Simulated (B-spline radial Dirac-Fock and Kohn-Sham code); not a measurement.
**Dipole and non-dipole photoemission parameters of Am 5s**

System: neutral americium, [Rn] 5f7 7s2; threshold 365.0 eV (tabulated edge). These are calculated numbers from a B-spline atomic structure program; the model is Dirac-Hartree-Slater photoionisation with a Latter tail; cross sections with all multipoles, angular parameters from the dipole term and its interference with E2.

For linearly polarised light dσ/dΩ = σ/(4π) [1 + β P₂(cos θ) + (δ + γ cos²θ) sin θ cos φ], with θ from the polarisation vector and φ the angle between the beam and the projection of the electron momentum on the plane normal to the polarisation.

```
hν (eV)  σ (kb)      β       γ
    393    45.6  0.265  -0.012
    400    44.7  0.295   0.019
    493    37.9  0.711   0.208
    635    29.7  1.038   0.410
    665       ?      ?       ?
    800    23.4  1.241   0.541
    860    21.6  1.292   0.574
    864    21.5  1.295   0.576
    888    20.8  1.313   0.587
 1486.9    10.5  1.534   0.708
   2100    6.37  1.620   0.685
   2610    4.60  1.665   0.646
   4000    2.31  1.726   0.478
   4410    1.97  1.738   0.428
   5000    1.60  1.752   0.359
 5414.7    1.40  1.760   0.312
   8850   0.590  1.800   0.009
   9740   0.496  1.807  -0.044
  10500   0.432  1.811  -0.082
  10800   0.411  1.813  -0.096
```

Task: Give the values at 665 eV.

Result: σ = 28.4 kb, β = 1.084, γ = 0.439.
